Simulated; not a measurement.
Consider the redistribution: `C[N](C)[SnH2][OH]` + `BBr` → `[OH][SnH2][Br]` + `BN(C)C`.

Program: an electronic-structure code. Geometries: PBE0-D4/def2-TZVP. ΔE: electronic, gas phase. CCSD(T)/CBS is the MP2 limit (def2-TZVPP, def2-QZVPP) plus CCSD(T) − MP2 in def2-TZVPP, frozen cores. DFT in def2-TZVPP. def2 core potentials past Kr. For Br, Sn outer-core shells are correlated without core-valence functions, which leaves a few kJ/mol of doubt a bond. Scalar relativity is left out up to krypton. Each species was taken in one conformer, which may not be the lowest.

`C[N](C)[SnH2][OH]`:

Cartesian coordinates in Å:
```
C 0.320 -0.379 -1.649
N -0.127 0.041 -0.346
C -0.435 1.449 -0.280
Sn 0.557 -0.877 1.313
O -0.919 -0.705 2.599
H 1.228 0.145 -1.991
H -0.460 -0.191 -2.399
H 0.530 -1.452 -1.661
H 0.427 2.096 -0.513
H -1.229 1.698 -0.998
H -0.802 1.719 0.714
H 0.839 -2.502 0.869
H 1.833 -0.095 2.134
H -1.763 -0.944 2.208
```

`BBr`:

Cartesian coordinates in Å:
```
B -0.135 -0.128 0.062
Br 1.167 1.108 -0.535
H -1.068 -0.335 -0.644
H 0.036 -0.646 1.118
```

`[OH][SnH2][Br]`:

```xyz
6

O     1.099   -0.805   -0.752
Sn   -0.376   -0.101    0.317
Br    0.122    2.286    0.767
H     1.300   -0.272   -1.526
H    -1.827   -0.133   -0.573
H    -0.319   -0.974    1.767
```

`BN(C)C`:

Cartesian coordinates in Å:
```
B -0.564 -0.178 -1.465
N -0.070 -0.022 -0.181
C 0.882 1.002 0.188
C -0.453 -0.867 0.927
H -1.350 -1.055 -1.681
H -0.191 0.569 -2.324
H 0.469 1.657 0.964
H 1.132 1.604 -0.684
H 1.801 0.556 0.585
H -0.911 -0.275 1.729
H -1.167 -1.616 0.592
H 0.421 -1.376 1.351
```

(1) Is it downhill or uphill in electronic energy at CCSD(T)/CBS, and by how much? (Best estimate.)

(2) What do these levels give: PBE-D4, PBE0-D4, ωB97X-V, r2SCAN, MP2/def2-TZVPP, SCS-MP2/def2-TZVPP, CCSD(T)/def2-TZVPP, HF/def2-QZVPP, SCS-MP2/def2-QZVPP, HF/CBS(def2), MP2/CBS(def2), CCSD/CBS(def2)? (An estimate is asked.)

Largest T1 diagnostic among the species: 0.013.

## Answers

(1) Computed: Downhill: ΔE = -44.3 kcal/mol.

(2) Computed: PBE-D4 -45.9, PBE0-D4 -46.7, ωB97X-V -45.5, r2SCAN -46.9, MP2/def2-TZVPP -43.1, SCS-MP2/def2-TZVPP -43.4, CCSD(T)/def2-TZVPP -43.4, HF/def2-QZVPP -48.3, SCS-MP2/def2-QZVPP -44.0, HF/CBS(def2) -48.3, MP2/CBS(def2) -44.0, CCSD/CBS(def2) -44.8 kcal/mol.

The D4 term adds +1.2 kcal/mol with B3LYP and +0.7 kcal/mol with PBE0; it sums over pairs of atoms, weighted by their polarisabilities, and B3LYP, whose exchange is more repulsive, gets the larger term. From PBE to PBE0 (25 % exact exchange), in def2-TZVPP and without D4, ΔE moves by −0.7 kcal/mol.

B3LYP here is the variant with VWN-RPA as its local correlation; programs differ in this.

Wall-clock times of runs on species here (4 to 14 atoms): PBE-D4/def2-TZVPP single point (4 runs), 1.4 to 6.5 s each on 2 threads, plus one NVIDIA H100 GPU for one of the runs; PBE0-D4/def2-TZVPP single point (4 runs), 1.4 to 6 s each on 2 threads, plus one NVIDIA H100 GPU for one of the runs; MP2/def2-QZVPP single point (3 runs), 3.3 to 55 s each on 2 threads, plus one NVIDIA H100 GPU for one of the runs; PBE0-D4/def2-TZVP relaxation (4 runs), 7 to 40 s each on 2 threads, plus one NVIDIA H100 GPU for one of the runs; CCSD(T)/def2-TZVPP single point (4 runs), 4.1 s to 3.8 min each on 2 threads, plus one NVIDIA H100 GPU for one of the runs; PBE0-D4/def2-TZVP vibrational analysis (3 runs), 18 s to 5 min each on 2 threads. The processor was AMD EPYC 7R13 (where recorded). Some hosts and some GPUs were shared, so the times are rough. The program was a development build.
